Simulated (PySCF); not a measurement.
C4H14B2, singlet, geometry from GFN2-xTB. Base run: PySCF with TPSS/6-31G*.

The PySCF input:
```python
from pyscf import gto, scf, dft

mol = gto.Mole()
mol.atom = '''
    B     0.922987   -0.012720   -0.000724
    B    -0.922987    0.012720    0.000724
    H     0.013216    0.959393   -0.006688
    C     1.767173   -0.014849    1.361971
    H     2.405765   -0.893964    1.430934
    H     1.148190   -0.000090    2.255862
    H     2.429751    0.847219    1.418795
    C     1.764772   -0.033825   -1.364742
    H     2.403253   -0.913823   -1.422587
    H     2.427238    0.827361   -1.434726
    H     1.144216   -0.031501   -2.257661
    H    -0.013216   -0.959393    0.006688
    C    -1.764772    0.033825    1.364742
    H    -2.427238   -0.827361    1.434726
    H    -2.403253    0.913823    1.422587
    H    -1.144216    0.031501    2.257661
    C    -1.767173    0.014849   -1.361971
    H    -2.429751   -0.847219   -1.418795
    H    -1.148190    0.000090   -2.255862
    H    -2.405765    0.893964   -1.430934
'''
mol.basis = '6-31g*'
mol.charge = 0
mol.spin = 0
mol.verbose = 4
mol.build()

mf = dft.RKS(mol)
mf.xc = 'tpss'
mf.kernel()
```

The base run was repeated with changes; each row names its change, and settings that it needs were set with it.

| change | ΔE vs base (µEh) | fitting functions |
|---|---|---|
| base | 0.0 | - |
| auxbasis = even-tempered beta=3.0 | -1999 | 568 |
| auxbasis = cc-pvqz-jkfit | -37.2 | 1350 |
| auxbasis = cc-pvdz-jkfit | -210 | 742 |
| auxbasis = def2-universal-jfit | ? | ? |
| auxbasis = def2-universal-jkfit | ? | ? |
| auxbasis = def2-tzvp-ri | -324 | 666 |
| auxbasis = default (with mf = mf.density_fit()) | -210 | 742 |
| auxbasis = autoaux | ? | ? |
| auxbasis = even-tempered beta=2.0 | -646 | 816 |

Q: Fill in the missing entries.

A: 
- auxbasis = def2-universal-jfit, ΔE vs base (µEh): -268
- auxbasis = def2-universal-jfit, fitting functions: 448
- auxbasis = def2-universal-jkfit, ΔE vs base (µEh): -141
- auxbasis = def2-universal-jkfit, fitting functions: 702
- auxbasis = autoaux, ΔE vs base (µEh): -1790
- auxbasis = autoaux, fitting functions: 770

A fitting set is made for a task (jfit for Coulomb, jkfit for Coulomb and exchange, ri for correlation) and for a family of orbital bases.
